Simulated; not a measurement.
Input:

Input:
```yaml
crystal:
  periodic: [false, false, false]
  atoms:
    - {symbol: Ge, position_ang: [0.00094833, -0.00118881, 0.07714831]}
    - {symbol: H, position_ang: [-1.34644060, -0.20077094, -0.80977806]}
    - {symbol: H, position_ang: [0.84269039, -1.03780013, -0.84958551]}
    - {symbol: H, position_ang: [0.47340378, 1.27661299, -0.80938241]}
basis:
  gaussian:
    orbitals: def2-TZVP
hamiltonian:
  xc: {name: PBE0}
total_charge: -1
```

**Question.** Predict the final energy.

**Answer.** -2078.52818 Eh (PBE0/def2-TZVP). The basis has 66 functions.
